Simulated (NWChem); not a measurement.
# BNH$_{4}$Cl$_{2}$; SMILES of its parts B(Cl)Cl.N

All runs: NWChem. The geometry was optimised at PBE0/def2-SVP. One conformer.

Diagonal of the polarisability tensor at PBE0/def2-SVPD, 1065 nm: 55.63, 49.84, 63.84 bohr³.

Q: Find the mean polarisability volume, the molar refraction, and the refractive index that an ideal gas of it would have at 273.15 K and 1 atm.

A: 
1. Mean: one third of the trace = 56.44 bohr³ × 0.14818 Å³/bohr³ = 8.36 Å³.
2. Molar refraction (Lorentz-Lorenz): (4π/3) N_A α = 21.1 cm³/mol.
3. Number density p/kT = 2.687 × 10⁻⁵ Å⁻³; n − 1 = 2π N α = 14.12 × 10⁻⁴.
